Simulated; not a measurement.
Reactions of `CO[SiH](C)S`.

Calculated with an electronic-structure code (gas phase, PBE0-D4/def2-TZVP geometries, no zero-point term in ΔE). CBS: MP2 limit from def2 TZ/QZ plus the TZ coupled-cluster correction, frozen cores. This one scheme is used for every species, atoms too. No spin–orbit coupling; open shells (•) take unrestricted orbitals. Spin–orbit coupling would lower the free atoms: a little for C, O, S, Si. def2 core potentials past Kr. For I, Se outer-core shells are correlated without core-valence functions, so the limit isn't a true one: a few kJ/mol of doubt a bond, and 10 to 20 or more in all where bonds break to atoms. Scalar relativity is left out up to krypton. Each species was taken in one conformer, which may not be the lowest. Close contacts that the SMILES don't draw, and that count in the energies: Al···S 2.63 Å in `C[SiH](S)[AlH][OH]`.

(1) Order these by ΔE at CCSD(T)/CBS, lowest first. (An estimate is asked.)
A. `CO[SiH](C)S` → `CO[SiH2]CS`
B. `CO[SiH](C)S` + `N[SiH](O)F` → `CO[SiH](C)N` + `O[SiH](F)S`
C. `CO[SiH](C)S` + `[BH2][AlH][OH]` → `[BH2][AlH][O]C` + `C[SiH](O)S`
D. `CO[SiH](C)S` + H₂Se → `C[SiH](S)[SeH]` + CH₃OH
E. `CO[SiH](C)S` → 2 C• + 8 H• + O• + S• + Si•
F. `CO[SiH](C)S` + H₂O → `CO[SiH](C)O` + H₂S
G. `CO[SiH](C)S` + `C=[CH][AlH][OH]` → `C[SiH](S)[AlH][OH]` + `C=COC`
H. `CO[SiH](C)S` + `C=C(C)I` → `C/C=C(\C)I` + `CO[SiH2]S`

Largest T1 diagnostic: 0.012, for `C=[CH][AlH][OH]`.

Results:

(1) F (-9.1 kcal/mol), C (+1.8 kcal/mol), B (+4.1 kcal/mol), D (+9.1 kcal/mol), H (+12.5 kcal/mol), A (+31.2 kcal/mol), G (+38.9 kcal/mol), E (+1138.3 kcal/mol).

Wall-clock times of runs on species here (3 to 14 atoms): PBE0-D4/def2-TZVP relaxation (20 runs), 0.6 to 96 s each on 2 to 4 threads, plus one NVIDIA H100 GPU for 4 of the runs; PBE0-D4/def2-TZVP vibrational analysis (14 runs), 0.8 s to 6.6 min each on 2 to 4 threads, plus one NVIDIA H100 GPU for one of the runs. They ran on various AMD EPYC and Arm Neoverse processors (where recorded). Some hosts and some GPUs were shared with other jobs. The program was a development build.
